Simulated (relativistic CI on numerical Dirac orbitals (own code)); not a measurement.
# Calculated levels, At¹⁷⁺

Calculated at this level of theory: Dirac-Coulomb-Breit CI, separate exchange-only KLI orbitals for each configuration, model QED, unscaled Slater integrals (own radial code, finite nucleus).

Configurations in the expansion (outside the closed core [Kr] 4d10): 4f¹⁴5s²5p⁶, 4f¹⁴5s²5p⁵5d, 4f¹⁴5s5p⁶5d, 4f¹⁴5s²5p⁵5f, 4f¹⁴5s²5p⁵5g, 4f¹⁴5s5p⁶5f, 4f¹⁴5s²5p⁵6s, 4f¹³5s²5p⁶5d, 4f¹⁴5s²5p⁵6p, 4f¹⁴5s5p⁶5g, 4f¹⁴5p⁶5d², 4f¹⁴5p⁵5d³, 4f¹⁴5p⁵5d²5f, 4f¹⁴5p⁵5d²5g, 4f¹⁴5p⁵5d²6s. Double excitations out of closed p, d and f shells are left out; levels of such configurations are missing from the list, as are those of other unlisted configurations, and high levels can miss mixing partners. These lack a partner that the ground configuration has and come out too high: 4f¹³5s²5p⁶5d, 4f¹⁴5s²5p⁵6p.

```tsv
No.	Configuration	Term	J	E (cm⁻¹)	%	Next component (%)	Landé g	jj configuration (%)
1	4f¹⁴5s²5p⁶	¹S	0	0	100			closed (100)
2	4f¹⁴5s²5p⁵5d	³P°	0	597113	100			5p3/2^3 5d3/2 (100)
3	4f¹⁴5s²5p⁵5d	³P°	1	613180	79	21 ³D°	1.285	5p3/2^3 5d3/2 (89)
4	4f¹⁴5s²5p⁵5d	³F°	3	627914	60	31 ¹F°	1.078	5p3/2^3 5d3/2 (99)
5	4f¹⁴5s²5p⁵5d	³D°	2	633163	54	18 ³F°	1.114	5p3/2^3 5d3/2 (97)
6	4f¹⁴5s²5p⁵5d	³F°	4	660111	100		1.249	5p3/2^3 5d5/2 (100)
7	4f¹⁴5s²5p⁵5d	¹D°	2	670998	50	41 ³P°	1.176	5p3/2^3 5d5/2 (96)
8	4f¹⁴5s²5p⁵5d	³D°	3	693403	67	32 ¹F°	1.224	5p3/2^3 5d5/2 (99)
9	4f¹⁴5s²5p⁵5d	³D°	1	757724	51	34 ¹P°	0.819	5p3/2^3 5d5/2 (79)
10	4f¹⁴5s²5p⁵5d	³F°	2	908362	70	24 ¹D°	0.776	5p1/2 5p3/2^4 5d3/2 (99)
11	4f¹⁴5s²5p⁵5d	³P°	2	959639	41	40 ³D°	1.263	5p1/2 5p3/2^4 5d5/2 (99)
12	4f¹⁴5s²5p⁵5d	³F°	3	968358	39	37 ¹F°	1.112	5p1/2 5p3/2^4 5d5/2 (100)
13	4f¹⁴5s²5p⁵5d	¹P°	1	1000721	66	28 ³D°	0.892	5p1/2 5p3/2^4 5d3/2 (89)
14	4f¹⁴5s²5p⁵6s	³P°	2	1287451	100		1.500	5p3/2^3 6s (100)
15	4f¹⁴5s²5p⁵6s	¹P°	1	1295706	65	35 ³P°	1.174	5p3/2^3 6s (100)
16	4f¹⁴5s5p⁶5d	³D	1	1336463	67	32 4f¹⁴5s²5p⁵5f ³D	0.498	5s 5d3/2 (67)
17	4f¹⁴5s5p⁶5d	³D	2	1353904	66	26 4f¹⁴5s²5p⁵5f ³D	1.144	5s 5d3/2 (57)
18	4f¹⁴5s5p⁶5d	³D	3	1390665	65	23 4f¹⁴5s²5p⁵5f ³D	1.300	5s 5d5/2 (65)
19	4f¹⁴5s²5p⁵5f	³G	5	1439248	100		1.199	5p3/2^3 5f7/2 (100)
20	4f¹⁴5s²5p⁵5f	³G	4	1439656	59	36 ¹G	1.042	5p3/2^3 5f5/2 (99)
21	4f¹⁴5s5p⁶5d	¹D	2	1444138	76	17 4f¹⁴5s²5p⁵5f ³D	1.023	5s 5d3/2 (39)
22	4f¹⁴5s²5p⁵5f	¹F	3	1452044	38	33 ³F	0.956	5p3/2^3 5f5/2 (93)
23	4f¹⁴5s²5p⁵5f	³D	1	1463082	30	25 4f¹⁴5s²5p⁵6p ³P	1.070	5p3/2^3 6p1/2 (53)
24	4f¹⁴5s²5p⁵5f	³F	4	1463426	67	30 ¹G	1.168	5p3/2^3 5f7/2 (99)
25	4f¹⁴5s²5p⁵5f	³D	1	1465568	37	22 4f¹⁴5s²5p⁵6p ³P	1.004	5p3/2^3 6p1/2 (46)
26	4f¹⁴5s²5p⁵6p	³D	2	1466207	31	21 ¹D	1.062	5p3/2^3 6p1/2 (60)
27	4f¹⁴5s²5p⁵5f	³F	2	1471774	30	20 4f¹⁴5s²5p⁵6p ³D	0.991	5p3/2^3 5f5/2 (45)
28	4f¹⁴5s5p⁶5d	³D	3	1479252	33	26 4f¹⁴5s²5p⁵5f ³D	1.212	5p3/2^3 5f7/2 (64)
29	4f¹⁴5s²5p⁵5f	¹D	2	1490651	40	24 ³D	1.046	5p3/2^3 5f7/2 (69)
30	4f¹⁴5s²5p⁵6p	³D	3	1569132	100		1.333	5p3/2^3 6p3/2 (100)
```

Energies count from the lowest computed level; ° marks odd parity. Filled j subshells are mostly left out of the jj labels.

The mean weight of the leading LS term, summed over parents, in these 30 levels is 63 %, and that of the leading jj configuration (from the same eigenvectors) 84 %, so jj coupling describes them better and the LS labels are nominal.

At this charge energies of transitions that change n are usually good to better than 1 %, and those within a shell (Δn = 0) to a few per cent.

LS names give the leading component of a level, which can be under half, so a name can repeat, a term be missing and a line seem to break the LS rules.

The run behind this took 1.4 s (wall time) on one thread of AMD EPYC 9R45 (Zen 5). The host was shared with other jobs.
